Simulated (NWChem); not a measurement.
```
            SMILES  formula  geometry optimised at
-  ---------------  -------  ---------------------
A           [TiH4]     TiH4          PBE0/def2-SVP
B  C#C[C@@H](F)CBr  C4H4BrF          PBE0/def2-SVP
C      C=C(C=C=C)F    C5H5F    PBE-D3(BJ)/def2-SVP
D        C1(CC1)Br   C3H5Br          PBE0/def2-SVP
```

**Question.** Rank by dipole moment, lowest first, as NWChem gives it at PBE/def2-SVP. Flexible species stand in one conformer each, which need not be the lowest.

**Answer.** A (0.00 D), C (1.20 D), D (1.70 D), B (2.41 D)
